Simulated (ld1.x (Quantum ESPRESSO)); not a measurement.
**protactinium (Pa) TM: all-electron and pseudo phase curves**

ld1.x (Quantum ESPRESSO) 7.5 input, shortened:

```
&input
   title='Pa', zed=91., rel=1, dft='WC', iswitch=3,
   config='[Rn] 5f2 6d1 7s2 7p0'
 /
 &inputp
   pseudotype=2, tm=.true., lloc=0,
   nlcc=.true.
 /
4
7P  2  1   0.00   0.00  4.20  4.20  0.0
6D  3  2   1.00   0.00  2.95  2.95  0.0
5F  4  3   2.00   0.00  1.90  1.90  0.0
7S  1  0   2.00   0.00  3.30  3.30  0.0
 &test
   configts(1)='5f2 6d1 7s2 7p0'
 /
```

The phase is arctan(r·u′/u) with u = r·R(r), unwrapped; energies in Ry, scanned from -2 to 5 Ry. A pole is an energy at which the radial function vanishes at the test radius. The pseudo phase is shifted by a multiple of π to meet the all-electron one at the reference energy, and phase errors are pseudo minus all-electron; the curves can meet again beyond the range given. Levels narrower than the energy grid can be missing from the lists of poles.

| channel | radius (bohr) | reference energy (Ry) | poles, all-electron | poles, pseudo | unbroken range about the reference energy with phases within 0.05 rad | phase error 1 Ry above the reference energy (rad) |
| --- | --- | --- | --- | --- | --- | --- |
| s | 4.57 | -0.31 | 0.17, 3.07 | 0.15, 2.21, 4.49 | below 0.8 | -0.032 |
| p | 4.57 | -0.08 | -1.64, 0.90, 4.11 | 0.76, 3.10 | -1.6 to 0.9 | -0.052 |
| d | 4.57 | -0.18 | 0.01, 2.17 | 0.01, 2.44 | below 0.6 | +0.201 |
| f | 4.57 | -0.17 | -0.15, 1.55, 4.19 | -0.15, 2.00 | below 0.3 | +0.474 |

Phases in the s channel:

| E (Ry) | all-electron | pseudo |
| --- | --- | --- |
| -2.00 | 1.394 | 1.393 |
| -1.52 | 1.355 | 1.354 |
| -1.04 | 1.269 | 1.268 |
| -0.56 | 0.810 | 0.807 |
| -0.08 | -1.412 | -1.414 |
| 0.40 | -1.654 | -1.665 |
| 0.88 | -1.826 | -1.902 |
| 1.36 | -2.661 | -4.035 |
| 1.84 | -4.400 | -4.611 |
| 2.32 | -4.607 | -4.736 |
| 2.80 | -4.683 | -4.880 |
| 3.28 | -4.733 | -6.903 |
| 3.76 | -4.781 | -7.731 |
| 4.24 | -4.853 | -7.825 |
| 4.72 | -5.062 | -7.878 |

The calculation behind this took 2.1 s on one thread (processor not recorded).
